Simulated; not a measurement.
Program: an electronic-structure code.

Input file:

```yaml
crystal:
  periodic: [false, false, false]
  atoms:
    - { symbol: C, position_ang: [-0.349797, 0.935466, 0.120939] }
    - { symbol: C, position_ang: [-0.17873, -0.578917, 0.150348] }
    - { symbol: B, position_ang: [0.865498, -1.279497, -0.38292] }
    - { symbol: F, position_ang: [1.842221, -1.956192, -0.883044] }
    - { symbol: H, position_ang: [0.483734, 1.428965, -0.396132] }
    - { symbol: H, position_ang: [-1.278384, 1.224877, -0.397399] }
    - { symbol: H, position_ang: [-0.402973, 1.355211, 1.138605] }
    - { symbol: H, position_ang: [-0.199797, 1.035466, 0.120939] }
basis:
  gaussian: { orbitals: STO-3G }
hamiltonian:
  xc: pbe0
  dispersion: d4
neb:
  order_check: false
  images: 9
  f_tol: 0.05
  max_iterations: 8
  final_atoms:
    - { symbol: C, position_ang: [-0.38817687, 0.922383, 0.08876109] }
    - { symbol: C, position_ang: [0.09589743, -0.49566038, 0.37061716] }
    - { symbol: B, position_ang: [0.67278046, -1.3399967, -0.53468643] }
    - { symbol: F, position_ang: [1.21828788, -2.14387332, -1.38260691] }
    - { symbol: H, position_ang: [0.13637299, 1.65855865, 0.71919882] }
    - { symbol: H, position_ang: [-0.22496403, 1.20896163, -0.95832652] }
    - { symbol: H, position_ang: [-1.46523931, 1.0273156, 0.29686587] }
    - { symbol: H, position_ang: [-0.04495855, -0.83768747, 1.4001669] }
  initial_path: idpp
```

Command:

```bash
$ dft run input.yaml --threads 1 --pin off --max-ram 2048MiB --backend cpu --events-out ev --progress --plain --runs-dir out
```

**Question.** What happens when this is run, and what is wrong with the input?

**Answer.** The last atom was typed 0.18 Å from the first. The program accepted the input, but its numbers aren't properties of this system. It did not converge within its limit.

```
WARN: NEB end point (image 0): max|allowed force component| = 1.667e3 eV/Å (the criterion of neb.relax_end_points is 1.000e-2). That is over neb.f_tol: it is no minimum, so the barrier can be far off. Relax it first
NEB end point (image 10): max|allowed force component| = 5.905e-3 eV/Å (the criterion of neb.relax_end_points is 1.000e-2)
NEB iter   1: max|band force component| = 2.897e2 eV/Å  barrier→ = 0.0000 eV  barrier← = 244.9230 eV  Δτ_max = 0.2000 Å  (254 SCF iters)
NEB iter   2: max|band force component| = 2.979e1 eV/Å  barrier→ = 0.0000 eV  barrier← = 244.9230 eV  Δτ_max = 0.2000 Å  (281 SCF iters)
NEB iter   3: max|band force component| = 1.785e1 eV/Å  barrier→ = 0.0000 eV  barrier← = 244.9230 eV  Δτ_max = 0.2000 Å  (261 SCF iters)
NEB iter   4: max|band force component| = 1.655e1 eV/Å  barrier→ = 0.0000 eV  barrier← = 244.9230 eV  Δτ_max = 0.1998 Å  (257 SCF iters)
NEB iter   5: max|band force component| = 1.137e1 eV/Å  barrier→ = 0.0000 eV  barrier← = 244.9230 eV  Δτ_max = 0.1996 Å  (261 SCF iters)
NEB iter   6: max|band force component| = 1.214e1 eV/Å  barrier→ = 0.0000 eV  barrier← = 244.9230 eV  Δτ_max = 0.1006 Å  (255 SCF iters)
NEB iter   7: max|band force component| = 5.833e0 eV/Å  barrier→ = 0.0000 eV  barrier← = 244.9230 eV  Δτ_max = 0.1010 Å  (246 SCF iters)
NEB iter   8: max|band force component| = 6.631e0 eV/Å  barrier→ = 0.0000 eV  barrier← = 244.9230 eV  Δτ_max = 0.0502 Å  (253 SCF iters)
Error: NEB band did not converge after 8 iterations: max|band force component| = 6.63e0 eV/Å (threshold 5.0e-2); raise `neb.max_iterations` in a new run, which can start from the last band evaluated (`neb.initial_path`, with `crystal.atoms` and `neb.final_atoms` set to its first and last images), …
```

The PBE0-D4/STO-3G path search behind this (8 atoms in its input) lasted 74 s of wall time on one thread of Arm Neoverse V1, with a peak memory of 0.084 GiB. The host was shared, so the time is rough. The program was a development build.
